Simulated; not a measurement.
The protactinium ion Pa29+, 62 electrons, occupied as [Kr] 4d10 4f14 5s2. Method: scalar-relativistic Kohn-Sham, PBEsol, spin-polarised, spherical densities, finite nucleus; Fermi nuclear charge, rms radius 5.6995 fm; computed with a radial shooting solver on a logarithmic mesh with Libxc functionals.

Unscreened Slater integrals over Kohn-Sham orbitals (cm^-1). They are taken over the spin-up orbitals.

F0(5s,5s): 314130
F0(5s,4f): 375850
G3(5s,4f): 44574
F0(5s,4d): 374260
G2(5s,4d): 44949
F0(5s,4p): 376480
G1(5s,4p): 36938
F0(4f,4f): 571370
F2(4f,4f): 297250
F4(4f,4f): 192560
F6(4f,4f): 140420
F0(4f,4d): 557220
F2(4f,4d): 278180
F4(4f,4d): 180610
G1(4f,4d): 302260
G3(4f,4d): 202280
G5(4f,4d): 146730
F0(4f,4p): 565540
F2(4f,4p): 286560
G2(4f,4p): 238970
G4(4f,4p): 171540
F0(4d,4d): 551730
F2(4d,4d): 281740
F4(4d,4d): 190510
F0(4d,4p): 559070
F2(4d,4p): 287400
G1(4d,4p): 361720
G3(4d,4p): 229390
F0(4p,4p): 567840
F2(4p,4p): 296550

Timing: the calculation behind this needed 0.2 s of wall time on one thread (processor not recorded).
